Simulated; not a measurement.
Reactions of C2H7AlOS (`[AlH2][CH2]OCS`).

Isolated molecules relaxed with PBE0-D4/def2-TZVP; ΔE leaves out vibrations. CCSD(T)/CBS adds triple-zeta CCSD(T) − MP2 to the extrapolated MP2 energy (def2 sets, frozen cores). This one scheme is used for every species, atoms too. DFT in def2-TZVPP. No spin–orbit coupling; open shells (•) take unrestricted orbitals. Spin–orbit coupling would lower the free atoms: a little for Al, C, O, S. Each species was taken in one conformer, which may not be the lowest. Close contacts that the SMILES don't draw, and that count in the energies: S···Al 2.54 Å in `[AlH2][O]CS`.

| reaction | CCSD/CBS(def2) (eV) | HF/CBS(def2) (eV) | B2PLYP (eV) | CCSD(T)/CBS(def2) (eV) |
| --- | --- | --- | --- | --- |
| `[AlH2][CH2]OCS` + H–F → `FCOCS` + `[AlH3]` | 0.45 | 0.08 | 0.36 | 0.49 |
| `[AlH2][CH2]OCS` + `CC(C)(C)O` → `CC(C)(C)[O][AlH2]` + `COCS` | -1.63 | -1.74 | -1.66 | -1.62 |
| `[AlH2][CH2]OCS` + `NB(O)F` → `OB(F)[NH][AlH2]` + `COCS` | -1.28 | -1.37 | -1.29 | -1.27 |
| `[AlH2][CH2]OCS` + `N[SiH2]N` → `N[SiH2]N[CH2][AlH2]` + `OCS` | 0.14 | 0.16 | 0.18 | 0.15 |
| `[AlH2][CH2]OCS` + CH₃NH₂ → `C[NH][AlH2]` + `COCS` | -1.22 | -1.28 | -1.26 | -1.22 |
| `[AlH2][CH2]OCS` + `O[SiH2][AlH2]` → `[AlH2][O][SiH2][AlH2]` + `COCS` | -1.90 | -2.10 | -1.92 | -1.87 |
| `[AlH2][CH2]OCS` + `BS` → `B[S][AlH2]` + `COCS` | -1.28 | -1.35 | -1.25 | -1.28 |
| `[AlH2][CH2]OCS` → Al• + 2 C• + 7 H• + O• + S• | 40.81 | 29.56 | 40.84 | 41.45 |
| `[AlH2][CH2]OCS` → `[CH2]` (triplet) + `[AlH2][O]CS` | 2.21 | 0.86 | 2.24 | 2.31 |
| `[AlH2][CH2]OCS` + H₂ → `COCS` + `[AlH3]` | -0.40 | -0.67 | -0.40 | -0.35 |

Largest T1 diagnostic: 0.018, for Al•.

Wall times of runs on species here (2 to 17 atoms): PBE0-D4/def2-TZVPP single point (21 runs), 0.05 to 11 s each on 2 to 4 threads, plus one NVIDIA H100 GPU for one of the runs; PBE0-D4/def2-TZVP vibrational analysis (16 runs), 0.15 s to 3.9 min each on 2 to 4 threads. They ran on various AMD EPYC, Arm Neoverse and Intel Xeon processors (where recorded). Some hosts and some GPUs were shared, and the program was a development build.
